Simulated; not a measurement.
Ac2+, configuration [Rn] 7p1 (not the ground configuration).

All-electron calculation, Dirac Kohn-Sham, PBE, spin-unpolarised, spherical densities, finite nucleus; open shells fill j = l - 1/2 first; Fermi nuclear charge, rms radius 5.6697 fm. Program: a radial shooting solver on a logarithmic mesh with Libxc functionals.

Energy parts (Ry):
total: -51545.4127
kinetic: 62002.3587
electron-nucleus: -131924.6100
Hartree: 19276.6894
exchange-correlation: -899.8507

Orbitals (lengths in bohr, moments of r in powers of bohr; <r^-3> diverges for s and p1/2):
orbital  occ.  eigenvalue (Ry)       <r^4>  <r^-3>      <r>
1s1/2       2        -7847.598   2.337e-07       -  0.01434
2s1/2       2        -1448.223  0.00003224       -  0.05946
2p1/2       2        -1396.124  0.00001859       -  0.04833
2p3/2       4        -1157.293  0.00003335   31330  0.05815
3s1/2       2        -361.9025    0.001150       -   0.1547
3p1/2       2        -337.9873   0.0009800       -   0.1455
3p3/2       4        -283.4553    0.001502    7660   0.1632
3d3/2       4        -244.6963   0.0009602    1358   0.1410
3d5/2       6        -233.4438    0.001087    1065   0.1463
4s1/2       2        -90.72712     0.02383       -   0.3376
4p1/2       2        -80.01675     0.02448       -   0.3365
4p3/2       4        -66.04854     0.03630    1980   0.3724
4d3/2       4        -48.74222     0.03908   326.3   0.3710
4d5/2       6        -46.15206     0.04368   249.2   0.3819
4f5/2       6        -23.47609     0.05057   59.82   0.3761
4f7/2       8        -22.82373     0.05345   56.21   0.3817
5s1/2       2        -20.30589      0.4605       -   0.7151
5p1/2       2        -16.26847      0.5669       -   0.7480
5p3/2       4        -13.13570      0.8515   441.9   0.8279
5d3/2       4         -7.23078       1.575   58.21   0.9446
5d5/2       6         -6.77687       1.784   43.86   0.9740
6s1/2       2         -4.05035       11.50       -    1.595
6p1/2       2         -2.91953       18.69       -    1.785
6p3/2       4         -2.40869       29.47   70.51    2.000
7p1/2       1         -0.84918       607.5       -    4.326
7p3/2       0         -0.76511       853.2   12.08    4.726

The highest occupied level is 7p1/2 at -11.554 eV. Summed over all electrons, <r^2> = 73.21 bohr^2, which gives a Langevin (diamagnetic) susceptibility term of -58 x 10^-6 cm^3/mol.

Timing: the calculation behind this took 0.25 s on one thread (processor not recorded).
